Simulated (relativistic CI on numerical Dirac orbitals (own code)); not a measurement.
Energy levels of Rn⁺

Calculated at this level of theory: Dirac-Coulomb-Breit CI, separate exchange-only KLI orbitals for each configuration, a model potential for QED, valence Slater integrals scaled by 0.85, P86 correlation energy added to each configuration (own radial code, finite nucleus).

Configuration list (outside the closed core [Xe] 4f14 5d10): 6s²6p⁵, 6s²6p⁴6d, 6s6p⁶, 6s²6p⁴7s, 6s²6p⁴7p, 6s²6p⁴8s, 6s²6p⁴7d, 6s²6p⁴5f, 6s²6p⁴8p, 6s²6p⁴9s, 6s²6p⁴6f, 6s²6p⁴8d, 6s²6p⁴9p, 6s²6p⁴5g, 6s6p⁵6d, 6s²6p⁴7f, 6s²6p³6d², 6s²6p²6d³, 6s²6p²6d²7s, 6s²6p²6d²7p, 6s²6p²6d²8s, 6s²6p²6d²7d. Double excitations out of closed p, d and f shells are left out; levels of such configurations are missing from the list, as are those of other unlisted configurations, and high levels can miss mixing partners. These lack a partner that the ground configuration has and come out too high: 6s²6p⁴5f, 6s²6p⁴8p, 6s²6p⁴9s, 6s²6p⁴6f, 6s²6p⁴8d.

The lowest level is 6s²6p⁵ ²P°3/2, with 98 % of that term; Hund's rules for 6s²6p⁵ give ²P° with J = 3/2, in agreement.

```csv
No.,Configuration,Term,J,E (cm⁻¹),%,Next component (%),Landé g
1,6s²6p⁵,²P°,3/2,0.0,98,1 6s²6p³6d² ²P°,1.334
2,6s²6p⁵,²P°,1/2,31480.6,98,1 6s²6p³6d² ²P°,0.665
3,6p⁴(3P)7s,⁴P,5/2,79629.1,76,21 ²D,1.511
4,6p⁴(3P)7s,²P,3/2,82126.1,55,24 ²D,1.260
5,6p⁴(1S)7s,²S,1/2,88832.6,34,25 ⁴P,2.152
6,6p⁴(3P)6d,⁴D,5/2,89874.0,59,15 ²D,1.300
7,6p⁴(3P)6d,⁴D,3/2,89952.0,43,28 ²D,1.178
8,6p⁴(3P)6d,⁴D,7/2,90032.5,60,20 ²F,1.333
9,6p⁴(3P)6d,²P,1/2,90934.3,59,25 ⁴D,0.775
10,6p⁴(3P)6d,⁴F,9/2,91996.1,75,24 ²G,1.279
11,6p⁴(3P)6d,²F,7/2,94357.8,53,27 ²G,1.092
12,6p⁴(3P)6d,⁴P,1/2,96662.3,30,21 ²S,2.004
13,6p⁴(3P)7p,⁴P°,3/2,98389.3,40,23 ²P°,1.538
14,6p⁴(3P)7p,⁴D°,5/2,98895.6,31,31 ²D°,1.289
15,6p⁴(3P)6d,²D,3/2,98997.5,40,33 ⁴P,1.231
16,6p⁴(3P)6d,²D,5/2,101674.6,37,33 ²F,1.168
17,6p⁴(3P)7p,²P°,1/2,102086.4,55,28 ²S°,1.350
18,6p⁴(3P)7p,²D°,5/2,102117.3,51,39 ⁴P°,1.327
19,6p⁴(3P)7p,⁴D°,7/2,102302.6,76,23 ²F°,1.361
20,6p⁴(1S)6d,²D,3/2,104714.9,38,33 ⁴F,0.808
21,6p⁴(1S)6d,²D,5/2,105497.4,48,27 ⁴F,1.171
22,6p⁴(3P)7p,²P°,3/2,105511.2,50,22 ²D°,1.355
23,6p⁴(1S)7p,²P°,1/2,109377.9,51,31 ⁴D°,0.694
24,6p⁴(3P)7s,⁴P,3/2,111643.1,80,13 ²P,1.645
25,6p⁴(1S)7p,²P°,3/2,113239.7,52,18 ⁴D°,1.337
26,6p⁴(3P)7s,²P,1/2,114066.5,59,30 ⁴P,1.273
27,6p⁴(3P)8s,⁴P,5/2,117772.8,41,33 6s²6p⁴7s ²D,1.402
28,6p⁴(1D)7s,²D,5/2,118427.0,36,34 6s²6p⁴8s ⁴P,1.383
29,6p⁴(3P)8s,²P,3/2,118715.6,30,26 6s²6p⁴7s ²D,1.152
30,6p⁴(3P)6d,⁴D,1/2,119178.6,22,20 ²P,1.229
```

Energies count from the lowest computed level; ° marks odd parity. Percentages are summed over parent terms; the parents shown are those of the largest component, closed shells are left out there.

The mean weight of the leading LS term, summed over parents, in these 30 levels is 53 %, and that of the leading jj configuration (from the same eigenvectors) 80 %, so jj coupling describes them better and the LS labels are nominal.

For a near-neutral ion this model can misplace configurations by up to about 10,000 cm⁻¹ (more where the count of f electrons changes) and terms by 10 to 25 % of their spread. Rates follow the energies as ν³ (E1, M1) or ν⁵ (E2), so they and the lifetimes can be off by large factors. The fine structure of a lone outer electron comes out too small, for d and f at times inverted, and misplaced configurations move strength between like terms.

LS names give the leading component of a level, which can be under half, so a name can repeat, a term be missing and a line seem to break the LS rules.

The calculation behind this needed 4.5 s (wall time) on one thread of Arm Neoverse V1. The host was shared with other jobs.
